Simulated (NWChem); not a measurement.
```
             SMILES        formula  geometry optimised at
-  ----------------  -------------  ---------------------
A        [F][Ge][I]  GeIF, singlet          PBE0/def2-SVP
B    C[O][InH][CH3]        C2H7InO          PBE0/def2-SVP
C          COB(Cl)I       CH3BClIO          PBE0/def2-SVP
D  [O+]#[C-]->[AgH]          CHAgO          PBE0/def2-SVP
```

Question: Rank by dipole moment, lowest first, as NWChem gives it at TPSS/STO-3G, non-relativistic. Flexible species stand in one conformer each, which need not be the lowest.

Answer: B (0.60 D), D (1.92 D), A (2.19 D), C (3.50 D)
